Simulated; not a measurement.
Two structures of C₅H₁₃BO, closed shell, reached by relaxing down either side of one saddle point (PBE0-D4/def2-TZVP). Energies are electronic, without zero-point energy. Program: an electronic-structure code. Basis: def2-TZVPP and def2-QZVPP. Cores are frozen in the correlated methods. Extrapolation: Hartree–Fock as exp(−7.88 √X), correlation as X^−2.97. First:

```xyz
20
angstrom
B 0.9835 -0.2196 0.7948
O 0.2487 0.6461 0.0495
C -1.0336 0.3654 -0.4996
C -0.8758 -0.3571 -1.8214
C -1.7619 1.6833 -0.6457
H -1.5907 -0.2732 0.1958
C 2.3740 0.3164 1.2963
C 0.5175 -1.6857 1.1445
H -1.8518 -0.5593 -2.2685
H -0.2967 0.2555 -2.5168
H -0.3581 -1.3089 -1.6872
H -1.8444 2.1858 0.3196
H -2.7675 1.5242 -1.0413
H -1.2196 2.3412 -1.3289
H 2.3366 0.4727 2.3813
H 3.1716 -0.4152 1.1317
H 2.6590 1.2617 0.8313
H 1.0033 -2.3778 0.4447
H 0.8617 -1.9815 2.1390
H -0.5560 -1.8739 1.0812
```

Second:

```
20
angstrom
B 0.6262 -0.6063 1.2328
O 0.6240 0.3842 -1.2344
C -0.5582 0.6272 -1.3172
C -1.5387 -0.3907 -1.8275
C -1.1226 1.9525 -0.8893
H -0.5666 -0.4155 1.2815
C 1.5651 0.4934 1.8188
C 1.1213 -2.0240 0.8097
H -2.2357 -0.6530 -1.0258
H -2.1340 0.0229 -2.6458
H -1.0143 -1.2840 -2.1605
H -0.3191 2.6302 -0.6079
H -1.7877 1.7999 -0.0339
H -1.7248 2.3933 -1.6879
H 1.2126 1.5109 1.6361
H 1.5512 0.3641 2.9122
H 2.6059 0.4094 1.4992
H 2.1706 -2.0600 0.5094
H 1.0168 -2.6677 1.6970
H 0.5078 -2.4869 0.0337
```

Which bonds change from the first to the second?

C₅H₁₃BO ([CH3][B]([CH3])[O][CH]([CH3])[CH3]) → C₂H₇B ([CH3][BH][CH3]) + C₃H₆O (CC(C)=O); bonds formed: B1–H6; bonds broken: B1–O2, C3–H6.

Give the saddle point's structure and its height above each. (An estimate is asked for; the value comes from the calculation.)

By the calculation: 222.9 kJ/mol above the first and 23.4 kJ/mol above the second (CCSD(T) at an estimated basis limit (MP2 extrapolated from triple and quadruple zeta, plus CCSD(T) − MP2 in triple zeta)).
B1  (0.569, -0.411, 0.773)
O2  (0.711, 0.252, -0.943)
C3  (-0.509, 0.479, -0.971)
C4  (-1.455, -0.506, -1.579)
C5  (-1.039, 1.837, -0.640)
H6  (-0.644, -0.267, 0.952)
C7  (1.459, 0.600, 1.606)
C8  (1.012, -1.920, 0.596)
H9  (-2.431, -0.484, -1.096)
H10  (-1.594, -0.214, -2.627)
H11  (-1.030, -1.506, -1.555)
H12  (-0.340, 2.374, -0.003)
H13  (-2.027, 1.788, -0.182)
H14  (-1.136, 2.384, -1.585)
H15  (1.114, 1.637, 1.584)
H16  (1.446, 0.288, 2.657)
H17  (2.502, 0.586, 1.276)
H18  (2.044, -1.999, 0.241)
H19  (0.967, -2.412, 1.575)
H20  (0.380, -2.506, -0.077)
(Å)

The T1 diagnostic stays at or below 0.013.

Labels in which every atom is bracketed show which atoms are joined, not bond orders.

For scale, one of the runs: CCSD(T)/def2-TZVPP, 399 basis functions (an equivalent command: `dft run in.yaml --threads 2 --backend cuda`). Hardware: 2 CPU threads and a share of one NVIDIA H100, shared host. Wall time 52 s; peak host memory 0.88 GiB.
